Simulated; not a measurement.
The numbers below are computed, except where a source is named.
Spin-orbit splitting of the highest occupied p, d or f shell (eV) across the periodic table, ions of charge +4 in their NIST ground configurations, period by period with the f blocks last; some elements are not shown. Code: a radial shooting solver on a logarithmic mesh with Libxc functionals. Model: Dirac Kohn-Sham, PBE, spin-unpolarised, spherical densities, finite nucleus; open shells fill j = l - 1/2 first; Fermi nuclear charge, rms radius of each element as measured or else 0.836 A^(1/3) + 0.57 fm.

F 0.117(2p)  Ne 0.176(2p)
Mg 0.359(2p)  Al 0.492(2p)  Si 0.659(2p)  P 0.930(2p)  S 1.28(2p)  Cl 0.207(3p)  Ar 0.276(3p)
K 0.360(3p)  Ca 0.463(3p)  Sc 0.587(3p)  Ti 0.734(3p)  V 0.0986(3d)  Cr 0.127(3d)  Mn 0.160(3d)  Fe 0.199(3d)  Co 0.245(3d)  Ni 0.298(3d)  Cu 0.359(3d)  Zn 0.429(3d)  Ga 0.509(3d)  Ge 0.598(3d)  As 0.740(3d)  Se 0.905(3d)  Br 0.819(4p)  Kr 0.985(4p)
Rb 1.18(4p)  Sr 1.40(4p)  Zr 1.92(4p)  Nb 0.269(4d)  Mo 0.324(4d)  Tc 0.387(4d)  Ru 0.458(4d)  Rh 0.537(4d)  Pd 0.625(4d)  Ag 0.723(4d)  Cd 0.830(4d)  In 0.949(4d)  Sn 1.08(4d)  Sb 1.27(4d)  Te 1.49(4d)  I 1.61(5p)  Xe 1.87(5p)
Cs 2.16(5p)  Ba 2.48(5p)  Lu 1.61(4f)  Hf 1.75(4f)  Ta 0.941(5d)  W 1.08(5d)  Re 1.23(5d)  Os 1.40(5d)  Ir 1.58(5d)  Pt 1.78(5d)  Au 1.99(5d)  Hg 2.22(5d)  Tl 2.46(5d)  Pb 2.72(5d)  Bi 3.11(5d)  Po 3.53(5d)  At 4.63(6p)  Rn 5.23(6p)
Fr 5.93(6p)  Ra 6.69(6p)  Lr 2.80(5f)  Rf 3.01(5f)  Db 1.88(6d)  Sg 2.11(6d)  Bh 2.35(6d)  Hs 2.62(6d)
La 2.84(5p)  Ce 3.23(5p)  Pr 0.452(4f)  Nd 0.515(4f)  Pm 0.584(4f)  Sm 0.657(4f)  Eu 0.736(4f)  Gd 0.821(4f)  Tb 0.913(4f)  Dy 1.01(4f)  Ho 1.12(4f)  Er 1.23(4f)  Tm 1.35(4f)  Yb 1.48(4f)
Ac 7.51(6p)  Th 8.41(6p)  Pa 0.850(5f)  U 0.972(5f)  Np 1.10(5f)  Pu 1.23(5f)  Am 1.37(5f)  Cm 1.52(5f)  Bk 1.68(5f)  Cf 1.84(5f)  Es 2.01(5f)  Fm 2.20(5f)  Md 2.39(5f)  No 2.59(5f)

Time and hardware: 98 timed runs behind this needed 0.03 to 0.19 s of wall time each (median 0.12 s), on one thread (processor not recorded).
